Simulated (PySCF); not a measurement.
The aim was a calculation of F2Sc, charge +1, singlet, geometry from GFN2-xTB (such geometries of metal compounds can be far from the true shape) (the multiplicity is a formal guess) with PBE0/3-21G run with PySCF.

Input for PySCF:
```python
from pyscf import gto, scf, dft

mol = gto.M(
    atom='''
Sc    0.28637598    0.13181402    0.09608983
F    -0.53787985    1.05786481   -1.16690985
F    -0.13033078   -1.36543086    0.94270025
''',
    basis='3-21g',
    charge=1,
    verbose=4,
)

mf = dft.RKS(mol)
mf.xc = 'pbe0'
mf.grids.level = 0
mf.kernel()
```

Output, abridged:

```
PySCF version 2.14.0

[INPUT] verbose = 4
[INPUT] num. atoms = 3
[INPUT] num. electrons = 38
[INPUT] charge = 1
[INPUT] spin (= nelec alpha-beta = 2S) = 0
[INPUT] symmetry False subgroup None
[INPUT] Mole.unit = angstrom
[INPUT] Symbol           X                Y                Z      unit          X                Y                Z       unit  Magmom
[INPUT]  1 Sc     0.286375980000   0.131814020000   0.096089830000 AA    0.541172170854   0.249092397178   0.181583462056 Bohr   0.0
[INPUT]  2 F     -0.537879850000   1.057864810000  -1.166909850000 AA   -1.016445604422   1.999074767715  -2.205140028557 Bohr   0.0
[INPUT]  3 F     -0.130330780000  -1.365430860000   0.942700250000 AA   -0.246289479801  -2.580290367429   1.781445290059 Bohr   0.0

nuclear repulsion = 126.259417070685
number of shells = 21
number of NR pGTOs = 84
number of NR cGTOs = 45
basis = 3-21g
ecp = {}

******** <class 'pyscf.dft.rks.RKS'> ********
method = RKS
initial guess = minao
damping factor = 0
level_shift factor = 0
DIIS = <class 'pyscf.scf.diis.CDIIS'>
diis_start_cycle = 1
diis_space = 8
diis_damp = 0
SCF conv_tol = 1e-09
SCF conv_tol_grad = None
SCF max_cycles = 50
direct_scf = True
direct_scf_tol = 1e-13
XC library pyscf.dft.libxc version 7.1.2
    S. Lehtola, C. Steigemann, M. J. T. Oliveira, and M. A. L. Marques,  SoftwareX 7, 1–5 (2018)
XC functionals = pbe0
    C. Adamo and V. Barone,  J. Chem. Phys. 110, 6158 (1999)
    M. Ernzerhof and G. E. Scuseria,  J. Chem. Phys. 110, 5029 (1999)
radial grids:
    Treutler-Ahlrichs [JCP 102, 346 (1995); DOI:10.1063/1.469408] (M4) radial grids

becke partition: Becke, JCP 88, 2547 (1988); DOI:10.1063/1.454033
pruning grids: <function nwchem_prune>
grids dens level: 0
symmetrized grids: False
atomic radii adjust function: <function treutler_atomic_radii_adjust>
small_rho_cutoff = 0
Set gradient conv threshold to 3.16228e-05
Initial guess from minao.
tot grids = 4600
init E= -954.4771042486
  HOMO = -0.615386123399832  LUMO = -0.340857510635963  gap/eV = 7.47030
cycle= 1 E= -954.974716895576  delta_E= -0.498  |g|= 0.606  |ddm|= 2.08
  HOMO = -0.49527499874303  LUMO = -0.344705183596883  gap/eV = 4.09721
cycle= 2 E= -954.678876491726  delta_E= 0.296  |g|= 1.44  |ddm|= 0.97
  HOMO = -0.594976275739754  LUMO = -0.293223116874861  gap/eV = 8.21112
cycle= 3 E= -955.025869960103  delta_E= -0.347  |g|= 0.128  |ddm|= 0.793
  HOMO = -0.598906562256082  LUMO = -0.326100988901695  gap/eV = 7.42342
cycle= 4 E= -955.030968676354  delta_E= -0.0051  |g|= 0.0551  |ddm|= 0.149
  HOMO = -0.601629568299002  LUMO = -0.319377293586544  gap/eV = 7.68048
cycle= 5 E= -955.031630765477  delta_E= -0.000662  |g|= 0.00224  |ddm|= 0.0328
  HOMO = -0.601858669684356  LUMO = -0.319151413088299  gap/eV = 7.69286
cycle= 6 E= -955.031631664552  delta_E= -8.99e-07  |g|= 0.0013  |ddm|= 0.002
  HOMO = -0.601861346495847  LUMO = -0.319150943156863  gap/eV = 7.69294
cycle= 7 E= -955.031631953934  delta_E= -2.89e-07  |g|= 0.000201  |ddm|= 0.000803
  HOMO = -0.601854954138086  LUMO = -0.319157814951437  gap/eV = 7.69258
cycle= 8 E= -955.031631962379  delta_E= -8.44e-09  |g|= 3.21e-05  |ddm|= 0.000146
  HOMO = -0.601853733036543  LUMO = -0.319158289577655  gap/eV = 7.69253
cycle= 9 E= -955.031631962766  delta_E= -3.87e-10  |g|= 1.91e-06  |ddm|= 4.63e-05
  HOMO = -0.601853716065869  LUMO = -0.319158602664963  gap/eV = 7.69253
Extra cycle  E= -955.031631962775  delta_E= -9.55e-12  |g|= 1.75e-06  |ddm|= 4.8e-06
converged SCF energy = -955.031631962775
```

Q: Diagnose this run.

A: grids.level = 0 is too coarse. The run ends without an error, but with the wrong result: -955.03163 Eh against -955.08128 Eh for the correct input (31.16 kcal/mol). Signs: electrons on the grid 37.988 in place of 38.000. Mend: leave the default.
```diff
 mf.xc = 'pbe0'
-mf.grids.level = 0
 mf.kernel()
```
